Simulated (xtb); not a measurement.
CH6Cl2Si2, SMILES C[Si]([SiH3])(Cl)Cl. All values are semi-empirical tight-binding results from xtb (GFN2-xTB unless named), good for trends rather than for accurate numbers. Coordinates come from a GFN2-xTB optimisation.

Optimised geometry:

Bond lengths (Å): C1–Si2 1.908, C1–H6 1.086, C1–H7 1.088, C1–H8 1.086, Si2–Si3 2.325, Si2–Cl4 2.045, Si2–Cl5 2.045, Si3–H9 1.464, Si3–H10 1.465, Si3–H11 1.465. Angles (°): Si2–C1–H6 111.1, Si2–C1–H7 111.6, Si2–C1–H8 111.1, H6–C1–H7 107.6, H6–C1–H8 107.7, H7–C1–H8 107.6, C1–Si2–Si3 114.6, C1–Si2–Cl4 106.4, C1–Si2–Cl5 106.4, Si3–Si2–Cl4 111.4, Si3–Si2–Cl5 111.5, Cl4–Si2–Cl5 106.1, Si2–Si3–H9 113.2, Si2–Si3–H10 110.4, Si2–Si3–H11 110.3, H9–Si3–H10 107.6, H9–Si3–H11 107.6, H10–Si3–H11 107.5.
Charge 0, spin multiplicity 1.

```
Property                                          Value
----------------------------------------  -------------
point group as xtb finds it                          Cs
orbital gap                                     4.48 eV
dipole moment                                    2.10 D
zero-point energy                         40.0 kcal/mol
G − E(el) at 298.15 K (modified RRHO)     17.6 kcal/mol
static polarisability (D4 model)             96.1 bohr³
solvation energy, GFN2-xTB/ALPB(water)    -2.5 kcal/mol
solvation energy, GFN2-xTB/ALPB(benzene)  -5.2 kcal/mol
```

Computed atomic charges and the Wiberg bond orders between heavy atoms:
charges (e) C1 -0.20, Si2 0.48, Si3 0.39, Cl4 -0.27, Cl5 -0.27, H6 0.04, H7 0.06, H8 0.04, H9 -0.08, H10 -0.09, H11 -0.09. Bond orders C1–Si2 0.91, Si2–Si3 0.78, Si2–Cl4 1.06, Si2–Cl5 1.06.
